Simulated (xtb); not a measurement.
formaldehyde (CH$_{2}$O), singlet, from a rough starting geometry.

The xtb input:
```
$ xtb mol.xyz --gfn 2 --opt vtight --json

# file mol.xyz
4

O     -0.06102319     0.00193616     1.22391823
C     -0.06739589    -0.00426238    -0.02062724
H      0.00251678     0.91018469    -0.63731231
H      0.04918036    -0.93949071    -0.55558595
```

Question: What total energy at the end of the optimisation does xtb with GFN2-xTB give?

Answer: -7.1756 Eh

Question: What dipole moment does GFN2-xTB give?

Answer: 2.33 D

Question: What HOMO-LUMO gap does GFN2-xTB give?

Answer: 3.62 eV
